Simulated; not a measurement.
Program: an electronic-structure code.

input.yaml

```yaml
crystal:
  lattice:
    - [7.330417, 0.0, 0.0]
    - [0.0, 7.330417, 0.0]
    - [0.0, 0.0, 7.330417]
  atoms:
    - { symbol: O, position: [0.67880657, 0.60717454, 0.9227791] }
    - { symbol: H, position: [0.56470149, 0.66615357, 0.9299839] }
    - { symbol: H, position: [0.69526266, 0.52579358, 1.02489741] }
    - { symbol: O, position: [0.97290811, 0.81031195, 0.96752615] }
    - { symbol: H, position: [0.97054972, 0.93615172, 0.91386517] }
    - { symbol: H, position: [0.86238783, 0.73851599, 0.93681023] }
    - { symbol: O, position: [0.81184807, 0.94364987, 0.37100773] }
    - { symbol: H, position: [0.92735653, 0.91922652, 0.42314195] }
    - { symbol: H, position: [0.81183805, 0.88980037, 0.2527151] }
    - { symbol: O, position: [0.75319237, 0.33193863, 0.16528733] }
    - { symbol: H, position: [0.85727702, 0.26774516, 0.11109779] }
    - { symbol: H, position: [0.65711745, 0.24784265, 0.17892947] }
    - { symbol: O, position: [0.78062915, 0.32688127, 0.65910238] }
    - { symbol: H, position: [0.77203282, 0.40647721, 0.7679465] }
    - { symbol: H, position: [0.77485155, 0.40207366, 0.55207791] }
    - { symbol: O, position: [0.20637002, 0.86257467, 0.48216325] }
    - { symbol: H, position: [0.25759703, 0.81753947, 0.36434363] }
    - { symbol: H, position: [0.28008478, 0.97690113, 0.48355984] }
    - { symbol: O, position: [0.39071875, 0.87458674, 0.89197866] }
    - { symbol: H, position: [0.44133023, 0.94771263, 0.77925905] }
    - { symbol: H, position: [0.28171098, 0.8112379, 0.8565559] }
    - { symbol: O, position: [0.56342053, 0.01366636, 0.62279836] }
    - { symbol: H, position: [0.62719668, 0.13132888, 0.66153315] }
    - { symbol: H, position: [0.65647209, -0.02352265, 0.52924538] }
    - { symbol: O, position: [0.34838127, 0.09052496, 0.14251016] }
    - { symbol: C, position: [0.20667838, 0.19308041, 0.13522101] }
    - { symbol: O, position: [0.08491058, 0.1745631, 0.02173807] }
    - { symbol: H, position: [0.35913726, -0.01496865, 0.02763102] }
    - { symbol: H, position: [0.21754783, 0.32044545, 0.21892521] }
basis:
  ecutwfc: 420.0
kpoints:
  mp_grid: { grid: [1, 1, 1] }
hamiltonian:
  xc: pbe
scf:
  occupations: { method: fermi_dirac, width: 0.02 }
  lower_state_search: "off"
  max_iter: 67
md:
  timestep: 0.75
  n_steps: 25
  ensemble: langevin
  temperature: 300.0
  initial_velocities: maxwell_boltzmann
  seed: 694231
  nose_hoover: { tau: 10.0, chain_length: 1 }
```

Command:

```bash
$ dft run input.yaml --threads 1 --pin off --max-ram 3072MiB --backend cpu --events-out ev --progress --plain --runs-dir out
```

Task: What does the program answer?

Result: The input was rejected before any iteration.

```
Error: YAML parse error: error: line 49 column 13: unknown variant `langevin`, expected one of nve, nve_milne, nvt_langevin, nvt_nose_hoover, npt_langevin
  --> <input>:49:13
   |
47 |   timestep: 0.75
48 |   n_steps: 25
49 |   ensemble: langevin
   |             ^ unknown variant `langevin`, expected one of nve, nve_milne, nvt_langevin, nvt_nose_hoover, npt_langevin
50 |   temperature: 300.0
51 |   initial_velocities: maxwell_boltzmann
```

A run of the PBE dynamics calculation behind this (29 atoms in its input) lasted 0.02 s of wall time on one thread of Arm Neoverse V2. The host was shared with other jobs. The program was a development build.
